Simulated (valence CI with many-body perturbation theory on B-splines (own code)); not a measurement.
Energy levels of Md68+

Computed by relativistic CI+MBPT: five valence electrons over a frozen Dirac-Fock core [Ar] 3d10, radial functions for each j: 9 s, 9 p, 8 d, 6 f, 3 g, 1 h, with the one-electron correlation potential Σ1, the two-electron term Σ2, the three-electron term Σ3, Breit, model QED; selected CI, second order for the rest (own B-spline code, finite nucleus).

No measured spectrum was set against this ion. As an estimate, large intervals hold to a few tenths of a per cent, small ones and those within an open d or f shell to about a per cent. Among the levels kept, up to 540 cm⁻¹ of a level comes from second order outside the variational space, and about a tenth of that is noise between levels of different J, which matters for small intervals.

Levels 1 to 45 of 59, with energies above the lowest level, (4s^2 4p1/2^2 4p3/2) J=3/2. "Leading %" is the weight of the configuration and term that name the level; weights of strongly mixed levels are sums over their largest components and can fall short. In the jj column 3d3/2^4 stands for four electrons in 3d with j = 3/2. Lifetimes count E1, E2, E3, M1 and M2 decay at the calculated energies, and are blank where another channel may lead or the interval is too uncertain; long ones can be off by a factor of two.

```csv
No.,Configuration,Term,J,E (Ry),Leading %,Leading jj,Lifetime,g
1,4s2 4p3,2P°,3/2,0.000,49,4s^2 4p1/2^2 4p3/2 (100 %),,1.332
2,4s2 4p2 4d,2D,3/2,18.724,43,4s^2 4p1/2^2 4d3/2 (100 %),17.1 ps,0.783
3,4s2 4p2 4d,2D,5/2,27.071,36,4s^2 4p1/2^2 4d5/2 (99 %),860 fs,1.193
4,4s2 4p3,4S°,3/2,37.493,55,4s^2 4p1/2 4p3/2^2 (100 %),821 ps,1.457
5,4s2 4p3,2D°,5/2,38.072,99,4s^2 4p1/2 4p3/2^2 (99 %),2.46 ns,1.188
6,4s2 4p3,2P°,1/2,38.875,99,4s^2 4p1/2 4p3/2^2 (99 %),1.29 ns,0.649
7,4s2 4p2 4f,2F°,5/2,47.353,41,4s^2 4p1/2^2 4f5/2 (99 %),1.05 ps,0.845
8,4s2 4p2 4f,2F°,7/2,49.950,37,4s^2 4p1/2^2 4f7/2 (99 %),1.95 ps,1.135
9,4s 4p4,4P,5/2,50.590,67,4s 4p1/2^2 4p3/2^2 (97 %),573 fs,1.459
10,4s 4p4,2S,1/2,52.352,62,4s 4p1/2^2 4p3/2^2 (94 %),234 fs,2.017
11,4s 4p4,2P,3/2,52.484,46,4s 4p1/2^2 4p3/2^2 (89 %),127 fs,1.177
12,4s2 4p2 4d,4F,5/2,56.071,46,4s^2 4p1/2 4p3/2 4d3/2 (99 %),23.6 ps,0.959
13,4s2 4p2 4d,4F,3/2,56.184,40,4s^2 4p1/2 4p3/2 4d3/2 (98 %),1.24 ps,0.890
14,4s2 4p2 4d,4D,1/2,56.185,80,4s^2 4p1/2 4p3/2 4d3/2 (99 %),24.2 ps,0.191
15,4s2 4p2 4d,2G,7/2,56.706,56,4s^2 4p1/2 4p3/2 4d3/2 (99 %),101 ps,1.012
16,4s2 4p2 4d,2D,5/2,58.412,38,4s^2 4p1/2 4p3/2 4d3/2 (97 %),63.1 fs,1.142
17,4s2 4p2 4d,2D,3/2,58.695,35,4s^2 4p1/2 4p3/2 4d3/2 (91 %),43.2 fs,1.188
18,4s2 4p2 4d,2P,1/2,58.773,39,4s^2 4p1/2 4p3/2 4d3/2 (95 %),54.8 fs,1.677
19,4s2 4p2 4d,4D,7/2,63.525,48,4s^2 4p1/2 4p3/2 4d5/2 (100 %),279 ps,1.305
20,4s2 4p2 4d,2G,9/2,64.209,65,4s^2 4p1/2 4p3/2 4d5/2 (100 %),4.89 ns,1.178
21,4s2 4p2 4d,2P,3/2,64.347,47,4s^2 4p1/2 4p3/2 4d5/2 (99 %),1.14 ps,1.324
22,4s2 4p2 4d,2F,5/2,64.568,38,4s^2 4p1/2 4p3/2 4d5/2 (99 %),1.20 ps,1.107
23,4s2 4p2 4d,4P,5/2,65.615,41,4s^2 4p1/2 4p3/2 4d5/2 (98 %),376 fs,1.292
24,4s2 4p2 4d,2F,7/2,65.814,67,4s^2 4p1/2 4p3/2 4d5/2 (98 %),470 fs,1.134
25,4s2 4p2 4d,2D,3/2,66.109,60,4s^2 4p1/2 4p3/2 4d5/2 (99 %),695 fs,0.936
26,4s2 4p2 4d,2P,1/2,66.254,55,4s^2 4p1/2 4p3/2 4d5/2 (98 %),563 fs,1.215
27,4s 4p3 4d,4D°,5/2,69.082,29,4s 4p1/2^2 4p3/2 4d3/2 (98 %),7.00 ps,1.242
28,4s 4p3 4d,4D°,3/2,69.146,29,4s 4p1/2^2 4p3/2 4d3/2 (98 %),2.37 ps,1.248
29,4s 4p3 4d,4P°,1/2,69.189,48,4s 4p1/2^2 4p3/2 4d3/2 (98 %),9.01 ps,2.297
30,4s 4p3 4d,2F°,7/2,69.713,25,4s 4p1/2^2 4p3/2 4d3/2 (97 %),6.82 ps,1.220
31,4s 4p3 4d,2D°,3/2,70.769,33,4s 4p1/2^2 4p3/2 4d3/2 (92 %),230 fs,1.004
32,4s 4p3 4d,2F°,5/2,71.324,35,4s 4p1/2^2 4p3/2 4d3/2 (95 %),115 fs,0.924
33,4s 4p3 4d,4D°,1/2,71.400,45,4s 4p1/2^2 4p3/2 4d3/2 (95 %),141 fs,0.542
34,4s2 4p 4d2,4G°,5/2,75.258,48,4s^2 4p1/2 4d3/2^2 (95 %),158 fs,0.758
35,4s 4p3 4d,4F°,9/2,76.391,51,4s 4p1/2^2 4p3/2 4d5/2 (98 %),14.9 ps,1.332
36,4s2 4p3,2P°,3/2,76.459,50,4s^2 4p3/2^3 (98 %),94.1 ps,1.314
37,4s2 4p 4d2,2P°,1/2,77.374,46,4s^2 4p1/2 4d3/2^2 (95 %),66.0 fs,0.643
38,4s 4p3 4d,4D°,5/2,77.493,29,4s 4p1/2^2 4p3/2 4d5/2 (98 %),493 fs,1.365
39,4s2 4p 4d2,2D°,3/2,77.833,35,4s^2 4p1/2 4d3/2^2 (82 %),41.8 fs,0.847
40,4s 4p3 4d,4D°,7/2,78.035,31,4s 4p1/2^2 4p3/2 4d5/2 (95 %),612 fs,1.258
41,4s 4p3 4d,2D°,3/2,78.260,33,4s 4p1/2^2 4p3/2 4d5/2 (82 %),157 fs,1.070
42,4s 4p3 4d,4D°,7/2,78.786,32,4s 4p1/2^2 4p3/2 4d5/2 (93 %),160 fs,1.205
43,4s 4p3 4d,2P°,1/2,79.401,49,4s 4p1/2^2 4p3/2 4d5/2 (98 %),659 fs,0.713
44,4s 4p3 4d,2P°,3/2,79.661,31,4s 4p1/2^2 4p3/2 4d5/2 (93 %),160 fs,1.329
45,4s 4p3 4d,2D°,5/2,79.938,34,4s 4p1/2^2 4p3/2 4d5/2 (92 %),153 fs,1.103
```

The ionisation energy to 4s2 4p2 3P_0 of the next ion comes out as 4975.8 eV (NIST: 4970 ± 50 eV (theoretical)). All 59 levels together are meant to be complete up to 86.243 Ry.

Run time: the run behind this took 3.8 min (wall time) on one thread of Intel Xeon Platinum 8488C (Sapphire Rapids). The host was shared with other jobs.
